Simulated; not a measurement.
Input: A basis named .json is the Basis Set Exchange file of that set.

Input:
```yaml
crystal:
  periodic: [false, false, false]
  atoms:
    - {symbol: Si, position_ang: [-0.00674366, -0.19492723, 0.00764285]}
    - {symbol: Cl, position_ang: [2.30743074, 0.06672930, 0.07200120]}
    - {symbol: Cl, position_ang: [-2.29751271, 0.21995399, -0.08324168]}
    - {symbol: H, position_ang: [-0.07602845, -1.02381537, 1.24471350]}
    - {symbol: H, position_ang: [0.00183316, -1.12081928, -1.16062514]}
basis:
  gaussian:
    orbitals: cc-pV_Q+d_Z.json
    fitting: {mean_field: def2-universal-jkfit, correlation: cc-pVQZ-RIFIT.json}
total_charge: -1
magnetization: {spin_polarized: true, initial_magnetization: 1}
correlation: {method: mp2, electrons: outside_noble_gas}
```

### Question
What final total energy does it print?

### Answer
-1209.81883 Eh (RI-MP2/cc-pV(Q+d)Z). The basis has 252 functions.
